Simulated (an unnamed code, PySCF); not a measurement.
Input for the unnamed code:
Unnamed-code input:
```yaml
crystal:
  periodic: [false, false, false]
  atoms:
    - {symbol: C, position_ang: [-0.84652934, -0.79820206, -0.09033747]}
    - {symbol: C, position_ang: [-0.98675970, 0.56810509, -0.20046441]}
    - {symbol: N, position_ang: [0.30353582, 1.16944435, 0.00193029]}
    - {symbol: C, position_ang: [1.10396885, -0.00117219, 0.31192324]}
    - {symbol: N, position_ang: [0.41553358, -1.16883674, 0.17615163]}
    - {symbol: H, position_ang: [-1.63968728, -1.53536007, -0.17101545]}
    - {symbol: H, position_ang: [-1.83265158, 1.17121505, -0.49959039]}
    - {symbol: H, position_ang: [0.64061912, 1.70945800, -0.82541420]}
    - {symbol: H, position_ang: [2.17415517, 0.03804876, 0.12271830]}
basis:
  gaussian:
    orbitals: def2-SVP
total_charge: -1
magnetization: {spin_polarized: true, initial_magnetization: 1}
correlation: {method: mp2, electrons: outside_noble_gas}
accuracy: high
```

Task: Give the equivalent PySCF input.

Result: This is not unique; one that fits is 
```python
from pyscf import gto, scf, mp

mol = gto.Mole()
mol.atom = '''
    C    -0.846529   -0.798202   -0.090337
    C    -0.986760    0.568105   -0.200464
    N     0.303536    1.169444    0.001930
    C     1.103969   -0.001172    0.311923
    N     0.415534   -1.168837    0.176152
    H    -1.639687   -1.535360   -0.171015
    H    -1.832652    1.171215   -0.499590
    H     0.640619    1.709458   -0.825414
    H     2.174155    0.038049    0.122718
'''
mol.basis = 'def2-svp'
mol.charge = -1
mol.spin = 1
mol.verbose = 4
mol.build()

mf = scf.UHF(mol)
mf.kernel()

pt = mp.MP2(mf, frozen=5)
pt.kernel()
print('E(MP2) = %.10f' % pt.e_tot)
```

Both were run: the unnamed code gave -225.251727 Eh and PySCF -225.251728 Eh, 0.001 mEh apart.
